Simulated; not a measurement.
Rn I, 86 electrons, occupied as [Rn] (the NIST ground configuration).

All-electron calculation, scalar-relativistic Kohn-Sham, PBEsol, spin-polarised, spherical densities, finite nucleus; Fermi nuclear charge, rms radius 5.6915 fm. Program: a radial shooting solver on a logarithmic mesh with Libxc functionals.

Energy parts (hartree):
total: -23541.3416
kinetic: 26972.1360
electron-nucleus: -59051.0835
Hartree: 8951.0328
exchange-correlation: -413.4269

Orbitals (lengths in bohr, moments of r in powers of bohr; <r^-3> diverges for s and p1/2):
1s: occ. 2; eigenvalue (hartree) -3620.508; <r^4> 2.787e-07; <1/r> 109.2
2s: occ. 2; eigenvalue (hartree) -659.3710; <r^4> 0.00003939; <1/r> 25.69
2p: occ. 6; eigenvalue (hartree) -559.4522; <r^-3> 35830; <r^4> 0.00003377; <1/r> 22.18
3s: occ. 2; eigenvalue (hartree) -161.7113; <r^4> 0.001401; <1/r> 9.512
3p: occ. 6; eigenvalue (hartree) -133.4431; <r^-3> 8464; <r^4> 0.001600; <1/r> 8.504
3d: occ. 10; eigenvalue (hartree) -106.2768; <r^-3> 994.9; <r^4> 0.001229; <1/r> 7.948
4s: occ. 2; eigenvalue (hartree) -38.53421; <r^4> 0.02961; <1/r> 4.122
4p: occ. 6; eigenvalue (hartree) -29.27360; <r^-3> 2141; <r^4> 0.04017; <1/r> 3.679
4d: occ. 10; eigenvalue (hartree) -19.07885; <r^-3> 225.5; <r^4> 0.05232; <1/r> 3.317
4f: occ. 14; eigenvalue (hartree) -7.96459; <r^-3> 47.99; <r^4> 0.07193; <1/r> 2.951
5s: occ. 2; eigenvalue (hartree) -7.40196; <r^4> 0.6204; <1/r> 1.792
5p: occ. 6; eigenvalue (hartree) -4.69445; <r^-3> 447.0; <r^4> 1.057; <1/r> 1.544
5d: occ. 10; eigenvalue (hartree) -1.69980; <r^-3> 34.53; <r^4> 2.819; <1/r> 1.221
6s: occ. 2; eigenvalue (hartree) -0.80509; <r^4> 22.99; <1/r> 0.6958
6p: occ. 6; eigenvalue (hartree) -0.28446; <r^-3> 47.42; <r^4> 81.45; <1/r> 0.5166

The highest occupied level is 6p at -7.741 eV. The density falls to 0.001 e/bohr^3 at r = 4.56 bohr.

The run behind this took 0.25 s (wall time) on one thread (processor not recorded).
